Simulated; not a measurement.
A set of 12 reactions (atomization), with CCSD(T)/CBS values in kJ/mol:

```csv
reaction,ΔE
`C/C=C\C(C)C` → 6 C• + 12 H•,7301.3
`C=N[BH][AlH][NH2]` → Al• + B• + C• + 6 H• + 2 N•,3932.9
`C#C[SiH2]F` → 2 C• + F• + 3 H• + Si•,2855.6
`FC[TeH]` → C• + F• + 3 H• + Te•,1864.7
`F[SiH](Cl)C#[C][GeH3]` → 2 C• + Cl• + F• + Ge• + 4 H• + Si•,3719.4
`N#C[SiH2]Cl` → C• + Cl• + 2 H• + N• + Si•,2281.6
`C[Si]([SiH3])Cl`• → C• + Cl• + 6 H• + 2 Si•,3190.6
`C[CH2][AlH][AlH2]` → 2 Al• + 2 C• + 8 H•,3811.8
`[Cl][Al]1[CH]=[CH]1` → Al• + 2 C• + Cl• + 2 H•,2252.8
`[GaH2][SnH3]` → Ga• + 5 H• + Sn•,1522.9
`[OH][Ge]([OH])([SiH3])[GeH3]` → 2 Ge• + 8 H• + 2 O• + Si•,4002.7
`OB1CO1` → B• + C• + 3 H• + 2 O•,2967.1
```

Isolated molecules relaxed with PBE0-D4/def2-TZVP; ΔE leaves out vibrations. CBS: MP2 limit from def2 TZ/QZ plus the TZ coupled-cluster correction, frozen cores. Small cases extrapolate CCSD(T) itself. Functionals use def2-TZVPP. B3LYP here is the variant with VWN-RPA as its local correlation; programs differ in this. No spin–orbit coupling; open shells (•) take unrestricted orbitals. Spin–orbit coupling would lower the free atoms: a little for Al, B, C, Cl, F, O, Si; clearly for Ga, Ge; strongly for Sn, Te. Elements past krypton have def2 core potentials. Bonds to Ga, Ge, Sn, Te are less sure, by a few kJ/mol each and by 10 to 20 or more in all where they break to atoms, as the def2 sets lack core-valence functions. Scalar relativity is left out up to krypton. One conformer a species, not always the lowest.

(1) Give the mean, mean absolute and largest difference (level minus CCSD(T)/CBS, kJ/mol) for: PBE0-D4, B3LYP-D4, ωB97X-V, r2SCAN, PBE0, HF/def2-TZVPP, SCS-MP2/def2-TZVPP, CCSD/def2-TZVPP, CCSD(T)/def2-TZVPP, HF/def2-QZVPP, MP2/def2-QZVPP, SCS-MP2/def2-QZVPP, MP2/CBS(def2), CCSD/CBS(def2). (An estimate is asked.)

The largest T1 diagnostic in the set is 0.018, for Al• (customary mark 0.045).

CCSD(T)/CBS is a level of theory with its own doubt, and the functionals carry their triple-zeta basis error, so these figures describe this set and don't rank the functionals.

Answers

(1) Computed: 
```json
{"level": "PBE0-D4", "mean": "-9.4", "mean absolute": "31.4", "largest": "-94.4"}
{"level": "B3LYP-D4", "mean": "-11.2", "mean absolute": "23.2", "largest": "-58.6"}
{"level": "ωB97X-V", "mean": "5.7", "mean absolute": "10.6", "largest": "27.6"}
{"level": "r2SCAN", "mean": "0.4", "mean absolute": "18.0", "largest": "-31.6"}
{"level": "PBE0", "mean": "-25.1", "mean absolute": "36.2", "largest": "-120.8"}
{"level": "HF/def2-TZVPP", "mean": "-892.1", "mean absolute": "892.1", "largest": "-1751.6"}
{"level": "SCS-MP2/def2-TZVPP", "mean": "-49.7", "mean absolute": "49.7", "largest": "-98.0"}
{"level": "CCSD/def2-TZVPP", "mean": "-134.3", "mean absolute": "134.3", "largest": "-235.1"}
{"level": "CCSD(T)/def2-TZVPP", "mean": "-84.2", "mean absolute": "84.2", "largest": "-147.6"}
{"level": "HF/def2-QZVPP", "mean": "-887.4", "mean absolute": "887.4", "largest": "-1746.3"}
{"level": "MP2/def2-QZVPP", "mean": "11.6", "mean absolute": "37.3", "largest": "72.4"}
{"level": "SCS-MP2/def2-QZVPP", "mean": "6.9", "mean absolute": "20.5", "largest": "40.2"}
{"level": "MP2/CBS(def2)", "mean": "45.9", "mean absolute": "56.3", "largest": "104.8"}
{"level": "CCSD/CBS(def2)", "mean": "-50.6", "mean absolute": "50.6", "largest": "-87.5"}
```

Wall times of runs on species here (6 to 18 atoms): PBE0-D4/def2-TZVPP single point (12 runs), 1.4 to 16 s each on 2 to 4 threads, plus one NVIDIA H100 GPU for 2 of the runs; B3LYP-D4/def2-TZVPP single point (12 runs), 1.7 to 16 s each on 2 to 4 threads, plus one NVIDIA H100 GPU for 2 of the runs; CCSD(T)/def2-QZVPP single point, 8.5 s on one NVIDIA H100 GPU, with 2 threads; MP2/def2-QZVPP single point (11 runs), 7 to 39 s each on 2 to 4 threads, plus one NVIDIA H100 GPU for 3 of the runs; CCSD(T)/def2-TZVPP single point (12 runs), 8.6 s to 19 min each on 2 to 4 threads, plus one NVIDIA H100 GPU for 3 of the runs; PBE0-D4/def2-TZVP vibrational analysis (10 runs), 39 s to 4.4 min each on 2 to 4 threads, plus one NVIDIA H100 GPU for one of the runs. They ran on various AMD EPYC, Arm Neoverse and Intel Xeon processors (where recorded). Some hosts and some GPUs were shared with other jobs. The program was a development build.
